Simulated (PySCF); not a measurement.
F2H3, charge +1, multiplicity 1. Atoms are numbered in the order given.

```xyz
5

F      0.1098    -1.1471     0.0000
H     -0.6766    -1.6747     0.0000
H      0.0000     0.0000     0.0000
F     -0.1098     1.1471     0.0000
H      0.6766     1.6747     0.0000
```
Charge +1, spin multiplicity 1.

Geometry: ωB97X-D3(BJ)/def2-TZVP.

The numbers are results of PBE/def2-TZVPD in PySCF, not measurements.

Mulliken values depend strongly on the basis, most of all with diffuse functions as here. Atomic charges (e):

| atom | IAO | Mulliken |
|---|---|---|
| F1 | ? | -0.19 |
| H2 | ? | 0.48 |
| H3 | ? | 0.41 |
| F4 | ? | -0.19 |
| H5 | ? | 0.48 |

Q: Some entries are withheld; supply them. (The exact figures need the calculation; the answer reports its results.)

A: 
- F1, IAO: -0.26
- H2, IAO: 0.54
- H3, IAO: 0.45
- F4, IAO: -0.26
- H5, IAO: 0.54
